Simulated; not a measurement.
A set of 12 reactions (carbene extrusion), with CCSD(T)/CBS values in kJ/mol:

```csv
reaction,ΔE
`CBN(C)[SiH3]` → `BN(C)[SiH3]` + `[CH2]` (triplet),475.5
`COCC(=N)Cl` → `[CH2]` (triplet) + `N=C(Cl)CO`,381.1
`C[SiH2]S[SiH2]Cl` → `[CH2]` (triplet) + `[SiH3]S[SiH2]Cl`,482.8
`C[S][GeH]([F])[Cl]` → `[CH2]` (triplet) + `[F][GeH]([SH])[Cl]`,423.6
`[OH][InH][CH2]Br` → `[CH2]` (triplet) + `[OH][InH][Br]`,264.9
`CC(F)CBr` → `CC(F)Br` + `[CH2]` (triplet),441.2
`C[O][W](=[NH])(=[NH])[F]` → `[CH2]` (triplet) + `[NH]=[W](=[NH])([OH])[F]`,387.7
`CBN(C)[SiH3]` → `CBN[SiH3]` + `[CH2]` (triplet),398.8
`CC(F)SS` → `[CH2]` (triplet) + `FCSS`,454.5
`CC(F)CBr` → `CCBr` + `[CH]F`,383.4
`C=C=CCN` → `C=C=CN` + `[CH2]` (triplet),431.7
`CO[SiH](C)C#N` → `CO[SiH2]C#N` + `[CH2]` (triplet),492.0
```

Isolated molecules relaxed with PBE0-D4/def2-TZVP; ΔE leaves out vibrations. CCSD(T)/CBS adds triple-zeta CCSD(T) − MP2 to the extrapolated MP2 energy (def2 sets, frozen cores). This one scheme is used for every species. Functionals use def2-TZVPP. B3LYP here is the variant with VWN-RPA as its local correlation; programs differ in this. Triplets are unrestricted, without spin–orbit coupling. Elements past krypton have def2 core potentials. For Br, Ge, In, W outer-core shells are correlated without core-valence functions, which leaves a few kJ/mol of doubt a bond. Scalar relativity is left out up to krypton. Each species was taken in one conformer, which may not be the lowest.

(1) Give the mean, mean absolute and largest difference (level minus CCSD(T)/CBS, kJ/mol) for: B3LYP-D4, ωB97X-V, ωB97M-V, r2SCAN, PBE0, HF/def2-TZVPP, MP2/def2-TZVPP, CCSD/def2-TZVPP, CCSD(T)/def2-TZVPP, HF/def2-QZVPP, MP2/def2-QZVPP, SCS-MP2/def2-QZVPP, HF/CBS(def2), MP2/CBS(def2). (Best estimate.)

The largest T1 diagnostic in the set is 0.020, for `[NH]=[W](=[NH])([OH])[F]` (customary mark 0.02).

CCSD(T)/CBS is a level of theory with its own doubt, and the functionals carry their triple-zeta basis error, so these figures describe this set and don't rank the functionals.

Answers

(1) The program gave:
```csv
level,mean,mean absolute,largest
B3LYP-D4,-7.3,7.3,-13.4
ωB97X-V,9.7,9.7,15.4
ωB97M-V,1.7,2.2,4.8
r2SCAN,-21.7,24.8,-32.0
PBE0,-7.3,9.8,15.3
HF/def2-TZVPP,-141.2,141.2,-175.4
MP2/def2-TZVPP,3.3,3.5,21.6
CCSD/def2-TZVPP,-21.3,21.3,-26.5
CCSD(T)/def2-TZVPP,-10.4,10.4,-14.2
HF/def2-QZVPP,-141.1,141.1,-175.4
MP2/def2-QZVPP,9.3,9.3,24.7
SCS-MP2/def2-QZVPP,9.3,9.3,12.1
HF/CBS(def2),-141.1,141.1,-175.4
MP2/CBS(def2),13.7,13.7,27.4
```

Wall-clock times of runs on species here (3 to 15 atoms): PBE0-D4/def2-TZVPP single point (24 runs), 0.5 to 6.5 s each on 2 to 4 threads; CCSD(T)/def2-QZVPP single point (2 runs), 5.5 to 8.5 s each on 2 threads; B97M-V/def2-TZVPP single point (23 runs), 1.1 to 18 s each on 2 to 4 threads; wB97M-V/def2-TZVPP single point (24 runs), 1.6 to 21 s each on 2 to 4 threads; PBE0-D4/def2-TZVP relaxation (24 runs), 2.4 s to 2.4 min each on 2 to 4 threads; CCSD(T)/def2-TZVPP single point (24 runs), 1 s to 14 min each on 2 to 4 threads. They ran on various AMD EPYC, Arm Neoverse and Intel Xeon processors (where recorded). Some hosts were shared, and the program was a development build.
